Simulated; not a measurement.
Reactions of C2H5FS2, SMILES `CC(F)SS`.

Isolated molecules relaxed with PBE0-D4/def2-TZVP; ΔE leaves out vibrations. CCSD(T)/CBS is the MP2 limit (def2-TZVPP, def2-QZVPP) plus CCSD(T) − MP2 in def2-TZVPP, frozen cores. This one scheme is used for every species. Functionals use def2-TZVPP. Triplets are unrestricted, without spin–orbit coupling. Elements past krypton have def2 core potentials. For Te outer-core shells are correlated without core-valence functions, which leaves a few kJ/mol of doubt a bond. One conformer a species, not always the lowest.

| reaction | ωB97M-V (kJ/mol) | PBE-D4 (kJ/mol) |
| --- | --- | --- |
| `CC(F)SS` → `[CH]F` + `CSS` | 386 | 405 |
| `CC(F)SS` + `CCO` → `CCOC(C)F` + `SS` | -9 | 1 |
| `CC(F)SS` + `N#CS[SiH3]` → `C[SiH2]SC#N` + `FCSS` | -37 | -37 |
| `CC(F)SS` + SiH₄ → `FC([SiH3])SS` + CH₄ | -12 | -17 |
| `CC(F)SS` + H₂ → `FCSS` + CH₄ | -50 | -48 |
| `CC(F)SS` + `BN[SiH3]` → `CBN[SiH3]` + `FCSS` | -27 | -29 |
| `CC(F)SS` + H₂ → `CCSS` + H–F | -83 | -79 |
| `CC(F)SS` + H₂Te → `CC(F)[TeH]` + `SS` | 25 | 24 |
| `CC(F)SS` → `CC(F)(S)S` | 29 | 36 |
| `CC(F)SS` → `[CH2]` (triplet) + `FCSS` | 457 | 459 |

**Question.** Give the CCSD(T)/CBS values in the same order. (Best estimate.)

**Answer.** The program gave: 387, -5, -35, -11, -49, -25, -96, 18, 27, 455 kJ/mol.

Largest T1 diagnostic: 0.018, for `[CH]F`.

Wall times of runs on species here (2 to 15 atoms): PBE-D4/def2-TZVPP single point (21 runs), 0.1 to 4.7 s each; PBE0-D4/def2-TZVP vibrational analysis (18 runs), 0.15 s to 5.6 min each. They ran on 2 to 4 threads of various AMD EPYC, Arm Neoverse and Intel Xeon processors (where recorded). Some hosts were shared, so the times are rough. The program was a development build.
